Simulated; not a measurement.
Species: Th51+. Configuration: [Kr] 4d3 (the NIST ground configuration). Method: scalar-relativistic Kohn-Sham, SCAN, spin-polarised, spherical densities, finite nucleus; open shells are filled with parallel spins first (spin-orbit coupling, left out, can overturn this in heavy ions); meta-GGA in the generalised Kohn-Sham scheme; Fermi nuclear charge, rms radius 5.7848 fm; computed with a radial shooting solver on a logarithmic mesh with Libxc functionals.

Radial electron density D(r) = 4 pi r^2 rho(r):

```
   r/bohr * D(r) (the largest magnitude, 174, reaches the edge; | marks zero)
  0.00144 |         *
 0.001831 |            *
 0.002327 |                *
 0.002958 |                     *
 0.003731 |                           *
 0.004743 |                                *
 0.006029 |                                     *
 0.007665 |                                       *
 0.009744 |                                        *
  0.01239 |                                      *
  0.01562 |                                    *
  0.01986 |                                    *
  0.02525 |                                        *
  0.03209 |                                                *
   0.0408 |                                                      *
  0.05145 |                                                    *
  0.06541 |                                            *
  0.08315 |                                         *
   0.1057 |                                               *
   0.1344 |                                               *
   0.1695 |                                 *
   0.2154 |                   *
   0.2739 |                 *
   0.3482 |             *
   0.4426 |     *
   0.5582 |*
   0.7096 *
    0.902 *
```

D(r) has 4 maxima, at r = 0.00899, 0.0431, 0.120, 0.276 bohr, and minima at 0.0179, 0.0780, 0.255 bohr, inside which lie 1.85, 10.83, 29.78 electrons.

Cost: the run behind this took 0.14 s of wall time on one thread (processor not recorded).
